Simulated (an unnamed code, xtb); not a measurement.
One start relaxed at several levels (xtb for GFN2-xTB, else the unnamed code in def2-TZVP; the unnamed code runs restricted): trigermane (intended: SMILES [GeH3][GeH2][GeH3]), every atom displaced at random, sigma 0.10 A.

```xyz
11

Ge    -0.7321     1.5946    -1.1328
Ge     0.7232    -0.2463    -0.4380
Ge     0.3059    -1.4052     1.4147
H     -0.2757     2.2528    -2.2714
H     -2.1112     0.9243    -1.5406
H     -1.0706     2.5109    -0.0260
H      1.9623     0.7249    -0.1344
H      1.0992    -0.9943    -1.4796
H     -0.9698    -2.2969     1.1844
H     -0.2207    -0.6019     2.5938
H      1.2894    -2.4630     1.8299
```
Charge 0, spin multiplicity 1.

Bonds are judged by distance (1.2 times the sum of covalent radii, 1.32 for bridging hydrogen, 1.5 where pieces are held stiffly; atoms across a flat four-ring of two O, N, S or halogen bridges, and doubly bridged s-block atoms, are not joined).

| level | first stationary point | lowering from it (kcal/mol) | final structure | point group | Ge–Ge bonds (Å) | Ge–H bonds (Å) | lowest mode (cm⁻¹) | rough cost (core-s, shared machine) |
|---|---|---|---|---|---|---|---|---|
| GFN2-xTB | minimum | 0.0 | same bonds | C2v | 2.381 | 1.499 to 1.513 | 28 | - |
| PBE | minimum | 0.0 | same bonds | C2v | 2.439 | 1.548 to 1.551 | 61 | 200 |
| B3LYP (VWN5) | minimum | 0.0 | same bonds | C2v | 2.447 | 1.540 to 1.544 | 64 | 500 |
